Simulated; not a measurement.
Reactions of `C=NC=O`.

Gas-phase electronic energies from the program, PBE0-D4/def2-TZVP geometries. CCSD(T)/CBS is the MP2 limit (def2-TZVPP, def2-QZVPP) plus CCSD(T) − MP2 in def2-TZVPP, frozen cores. This one scheme is used for every species, atoms too. No spin–orbit coupling; open shells (•) take unrestricted orbitals. Spin–orbit coupling would lower the free atoms: a little for C, O. Bonds to Se are less sure, by a few kJ/mol each and by 10 to 20 or more in all where they break to atoms, as the def2 sets lack core-valence functions. Scalar relativity is left out up to krypton. Each species was taken in one conformer, which may not be the lowest.

```csv
reaction,CCSD(T)/CBS(def2) (eV)
`C=NC=O` → `OC1=NC1`,1.02
`C=NC=O` + H₂Se → `O=C[SeH]` + `C=N`,?
`C=NC=O` → `N=CC=O`,0.07
`C=NC=O` → `OC1=CN1`,?
`C=NC=O` → 2 C• + 3 H• + N• + O•,30.33
`C=NC=O` → `N=C=CO`,0.95
`C=NC=O` → `C1=NCO1`,0.69
`C=NC=O` + `OCC1CO1` → `O=COCC1CO1` + `C=N`,-0.36
```

Q: Fill in the missing values. (Best estimate.)

A: The calculation gave: `C=NC=O` + H₂Se → `O=C[SeH]` + `C=N`: +0.08 eV; `C=NC=O` → `OC1=CN1`: +2.67 eV.

Largest T1 diagnostic: 0.016, for `C=NC=O`.

Wall-clock times of runs on species here: PBE0-D4/def2-TZVP vibrational analysis (10 runs), 4.5 to 96 s each. They ran on 2 to 4 threads of various AMD EPYC and Arm Neoverse processors (where recorded). Some shared hosts; development build.
